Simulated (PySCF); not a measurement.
Gas-phase reaction: C₆H₅OH (phenol) + 2 H ⇌ C₂H₄O (ethylene oxide) + 2 C₂H₂ (acetylene)

Energies from PySCF (xtb for GFN2), thermal terms from the rigid-rotor harmonic-oscillator model, ideal gas at 1 bar. The comparison is the NASA 1993 polynomial table, which mixes measured and estimated data. † marks an energy on the PBE0/def2-TZVP geometry and frequencies; other levels use their own. MP2 and CCSD(T) freeze the core. 6-31G* has spherical d functions here. Open shells (unrestricted): H (multiplicity 2); the rest are closed-shell singlets. GFN2 has no spin-polarisation term. B3LYP is the form with VWN-RPA correlation. MP2 isn't extrapolated to the basis-set limit. CCSD(T) isn't extrapolated to the basis-set limit. The table's entry may be an old estimate for C₆H₅OH (phenol), C₂H₄O (ethylene oxide) (not checked at source).

```tsv
level	ΔH°(298 K), kJ
table	64.2
B3LYP/def2-TZVP†	56.8
CCSD(T)/def2-SVP†	___
GFN2-xTB	-27.8
HF/6-31G*	___
HF/def2-TZVP†	___
MP2/def2-SVP†	149.0
PBE0/def2-SVP†	180.0
ωB97M-V/def2-TZVP†	___
ωB97X-V/def2-TZVP†	90.4
```

Q: What belongs in the gaps?

A: 
- CCSD(T)/def2-SVP†, ΔH°(298 K), kJ: 104.4
- HF/6-31G*, ΔH°(298 K), kJ: 161.1
- HF/def2-TZVP†, ΔH°(298 K), kJ: 129.3
- ωB97M-V/def2-TZVP†, ΔH°(298 K), kJ: 79.8
